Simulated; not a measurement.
Basis-set extrapolation for CH$_{5}$FOSi$_{2}$ (`O=C[SiH2][SiH2]F`) (PBE0-D4/def2-TZVP geometry, frozen core). Multiplicity 1, RHF reference.

```
                      def2-TZVPP   def2-QZVPP
                 HF  -793.096092  -793.124262
    MP2 correlation    -0.874928    -0.946838
CCSD(T) correlation    -0.951675      not run
```

Energies in hartree. Use E(X) = E(∞) + A·exp(−7.88·√X) for Hartree–Fock and E(X) = E(∞) + B·X^(−2.97) for correlation, with X = 3 and 4, and add CCSD(T) minus MP2 of the smaller set to the MP2 limit.

Q: What is the CCSD(T) energy at the basis-set limit?

A: HF limit: -793.124262 + (-0.028170) × 0.13774 = -793.12814. MP2 limit: -0.946838 + (-0.071910) × 0.74074 = -1.00010. Higher-order term: -0.951675 − (-0.874928) = -0.07675. Total: -794.20499 hartree, 4.28 eV below CCSD(T)/def2-TZVPP.

Wall-clock times of runs on this molecule (10 atoms): PBE0-D4/def2-TZVPP single point, 2.8 s; CCSD(T)/def2-TZVPP single point, 2.3 min. They ran on 4 threads of Arm Neoverse V1. The hosts were shared, so the times are rough. The program was a development build.
